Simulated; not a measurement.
Consider the cleavage of the In–Ge bond: `[F][GeH2][InH2]` + `CCO` → `CC[O][InH2]` + `[F][GeH3]`.

Calculated with an electronic-structure code (gas phase, PBE0-D4/def2-TZVP geometries, no zero-point term in ΔE). CBS: MP2 limit from def2 TZ/QZ plus the TZ coupled-cluster correction, frozen cores. Functionals use def2-TZVPP. def2 core potentials past Kr. For Ge, In outer-core shells are correlated without core-valence functions, which leaves a few kJ/mol of doubt a bond. Scalar relativity is left out up to krypton. Each species was taken in one conformer, which may not be the lowest.

```csv
level,ΔE (eV)
LDA (SPW92),0.17
revPBE-D4,0.15
```

(1) What does CCSD(T)/CBS give? (Estimate.)

(2) What do rigid-rotor, harmonic-oscillator terms from PBE0-D4/def2-TZVP frequencies (298.15 K, 1 bar) make of the CCSD(T)/CBS value? (Estimate.)

Largest T1 diagnostic among the species: 0.016.

Answers

(1) The calculation gave: +0.08 eV. The listed levels differ from it by 0.09, 0.07 eV.

(2) The program gave: ΔZPE = -0.08 eV, ΔH = -0.01 eV, ΔS = -16 J/(mol·K), ΔG = +0.04 eV. Modes under 50 cm⁻¹ make the entropy rough.

The D4 term adds −0.05 eV with B3LYP and −0.03 eV with PBE0; it sums over pairs of atoms, weighted by their polarisabilities, and B3LYP, whose exchange is more repulsive, gets the larger term. From BLYP to BHLYP (50 % exact exchange), in def2-TZVPP and without D4, ΔE moves by +0.05 eV. At CCSD(T), def2-SVP lies −0.04 eV from the extrapolated value and def2-TZVPP +0.01 eV.

B3LYP here is the variant with VWN-RPA as its local correlation; programs differ in this.

CCSD(T)/CBS has its own doubt, a few kJ/mol and more with outer-core shells, so smaller differences from it don't rank the levels.

Wall-clock times of runs on species here (5 to 11 atoms): revPBE-D4/def2-TZVPP single point (4 runs), 1.4 to 3.6 s each; PBE0-D4/def2-TZVPP single point (4 runs), 1.6 to 6 s each; PBE0-D4/def2-TZVP relaxation (4 runs), 8.5 to 90 s each; PBE0-D4/def2-TZVP vibrational analysis (4 runs), 36 s to 5.3 min each. They ran on 2 threads of Arm Neoverse V1 (where recorded). Some hosts were shared with other jobs. The program was a development build.
